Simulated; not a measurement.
Reaction (cleavage of the Si–Si bond): `O=C[SiH]([SiH3])Cl` + `[OH][Mg][Cl]` → `[SiH3][O][Mg][Cl]` + `O=C[SiH2]Cl`

Gas-phase electronic energies from the program, PBE0-D4/def2-TZVP geometries. CCSD(T)/CBS adds triple-zeta CCSD(T) − MP2 to the extrapolated MP2 energy (def2 sets, frozen cores). DFT in def2-TZVPP. B3LYP here is the variant with VWN-RPA as its local correlation; programs differ in this. For Mg outer-core shells are correlated without core-valence functions, which leaves a few kJ/mol of doubt a bond. One conformer a species, not always the lowest.

`O=C[SiH]([SiH3])Cl`:

Z-matrix (Å, degrees):
```
Si
C 1 1.927
Cl 1 2.064 2 108.1
Si 1 2.340 2 109.9 3 120.2
H 1 1.485 2 107.2 3 -116.7
O 2 1.204 1 119.7 3 179.7
H 2 1.115 1 119.8 3 -0.8
H 4 1.485 1 108.7 2 -58.3
H 4 1.486 1 109.2 2 -177.8
H 4 1.485 1 109.4 2 61.8
```

`[OH][Mg][Cl]`:

```xyz
4

O    -0.384    0.290    1.086
Mg    0.210   -0.096   -0.514
Cl    0.977   -0.530   -2.504
H    -0.803    0.336    1.933
```

`[SiH3][O][Mg][Cl]`:

```xyz
7

Si   -1.198    0.194   -0.408
O     0.313   -0.050    0.107
Mg    1.979   -0.320    0.673
Cl    4.011   -0.649    1.364
H    -1.368    1.577   -0.941
H    -1.557   -0.761   -1.496
H    -2.180    0.010    0.700
```

`O=C[SiH2]Cl`:

Z-matrix (Å, degrees):
```
Si
C 1 1.924
Cl 1 2.052 2 109.2
H 1 1.480 2 108.8 3 -119.4
H 1 1.480 2 108.8 3 119.3
O 2 1.204 1 118.9 3 179.6
H 2 1.115 1 120.6 3 -0.4
```

Task: Is it downhill or uphill in electronic energy at CCSD(T)/CBS, and by how much? (An estimate is asked.)

Result: Computed: Downhill: ΔE = -116.9 kJ/mol.

Task: What do these levels give: PBE-D4, r2SCAN-D4, B3LYP-D4, r2SCAN, PBE0, MP2/def2-TZVPP, SCS-MP2/def2-TZVPP, CCSD/def2-TZVPP, CCSD(T)/def2-TZVPP, MP2/def2-QZVPP, MP2/CBS(def2), CCSD/CBS(def2)? (An estimate is asked.)

Result: The calculation gave: PBE-D4 -87.3, r2SCAN-D4 -107.4, B3LYP-D4 -110.9, r2SCAN -108.5, PBE0 -100.1, MP2/def2-TZVPP -122.9, SCS-MP2/def2-TZVPP -129.1, CCSD/def2-TZVPP -121.7, CCSD(T)/def2-TZVPP -117.9, MP2/def2-QZVPP -123.3, MP2/CBS(def2) -121.8, CCSD/CBS(def2) -120.7 kJ/mol.

Largest T1 diagnostic among the species: 0.014.

From PBE to PBE0 (25 % exact exchange), in def2-TZVPP and without D4, ΔE moves by −8.9 kJ/mol. The D4 term adds +6.2 kJ/mol with B3LYP and +3.6 kJ/mol with PBE0; it sums over pairs of atoms, weighted by their polarisabilities, and B3LYP, whose exchange is more repulsive, gets the larger term. In def2-TZVPP, CCSD(T) changes the Hartree–Fock value by +26.9 kJ/mol (the triples alone add +3.7 kJ/mol) and MP2 changes it by +22.0 kJ/mol.

Wall times of runs on species here (4 to 10 atoms): PBE-D4/def2-TZVPP single point (4 runs), 0.6 to 4.2 s each on 2 to 4 threads; B3LYP-D4/def2-TZVPP single point (4 runs), 0.85 to 7.5 s each on 2 to 4 threads; r2SCAN-D4/def2-TZVPP single point (4 runs), 1.4 to 10 s each on 2 to 4 threads; CCSD(T)/def2-QZVPP single point, 20 s on 4 threads; PBE0-D4/def2-TZVP relaxation (4 runs), 11 to 48 s each on 2 to 4 threads; PBE0-D4/def2-TZVP vibrational analysis (3 runs), 8.5 s to 2.6 min each on 2 to 4 threads. They ran on Arm Neoverse V1 or Arm Neoverse V2 (where recorded). Some hosts were shared, so the times are rough. The program was a development build.
